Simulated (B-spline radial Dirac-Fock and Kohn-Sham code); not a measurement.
X-ray lines that fill the K vacancy in Rn⁶⁺

System: radon as Rn⁶⁺, [Xe] 4f14 5d10 6s2.

Level of theory: a relativistic independent-particle model: LDA orbitals of the hole state, radiative multipoles to third order, Auger rates from the Coulomb interaction with a continuum orbital, Dirac-Fock energies; a radial atomic solver.

```
line  multipole  energy (eV)  width (meV)  share (%)
K-L1         M1      80337.5         48.2     0.0698
K-L2         E1      81062.4        20400       29.6
K-L3         E1      83781.3        33700       48.9
K-M1         M1      93909.9         15.3     0.0222
K-M2         E1      94235.3         3760       5.45
K-M3         E1      94856.3         7370       10.7
K-M4         E2      95378.3          116      0.167
K-M5         E2      95506.3          137      0.198
K-N2         E1      97438.6          917       1.33
K-N3         E1      97596.0         1830       2.66
K-N4         E2      97828.4         32.1     0.0465
K-N5         E2      97857.7         38.0     0.0551
K-O2         E1      98233.1          199      0.289
K-O3         E1      98265.8          395      0.572
```

The listed lines hold 100.0 % of the radiative rate. The radiative width is 69.1 eV in the length form and 70.6 eV in the velocity form; the two differ because the transition energies are not eigenvalue differences of the potential that gave the orbitals. Kα2/Kα1 is 0.605 and Kβ/Kα is 0.274.

Values without a named source are computed, but for edge energies of neutral atoms, which are taken from tables.
